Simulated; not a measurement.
Results of a calculation; reference values are marked as such.
Coulomb parameter of the 5f shell of the americium ion Am3+ in the model configuration [Rn] 5f4.5 7p1.5, as a second difference U = [E(n + 0.5) + E(n - 0.5) - 2 E(n)] / (0.5)^2 with all orbitals relaxed. "Bare": the charge of the atom changes with n. "Screened": the 7p shell takes up the change at fixed total charge, which measures U(5f,5f) + U(7p,7p) - 2 U(5f,7p). Level of theory: Dirac Kohn-Sham, BLYP, spin-unpolarised, spherical densities, point nucleus; open shells are shared between the two j in proportion to 2j + 1 (a radial shooting solver on a logarithmic mesh with Libxc functionals).

case,configuration,E - E(n) (eV)
start,[Rn] 5f4.5 7p1.5,0.000
bare +0.5,[Rn] 5f5 7p1.5,-18.120
bare -0.5,[Rn] 5f4 7p1.5,21.905
screened +0.5,[Rn] 5f5 7p1,-9.346
screened -0.5,[Rn] 5f4 7p2,10.792

U(bare) = 15.140 eV, U(screened by 7p) = 5.786 eV.

Cost: 5 timed runs behind this needed 0.22 to 0.23 s of wall time each (median 0.22 s), on one thread (processor not recorded).
